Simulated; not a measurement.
Harmonic frequencies (cm⁻¹) at PBE0-D4/def2-TZVP from the program: 222, 258, 353, 517, 573, 602, 720, 813, 838, 885, 914, 1016, 1179, 1448, 2232, 2705, 3060, 3151.

(1) Which molecule is it?
A. `NP(N)N`
B. `Cl[SiH]1CN1`
C. `F[SiH]1BC1`
D. `C=C=CN`

Results:

(1) C.

Wall-clock times of runs on species here: PBE0-D4/def2-TZVP vibrational analysis (4 runs), 94 s to 2.3 min each. They ran on 2 threads of various Arm Neoverse and Intel Xeon processors. Shared hosts; development build.
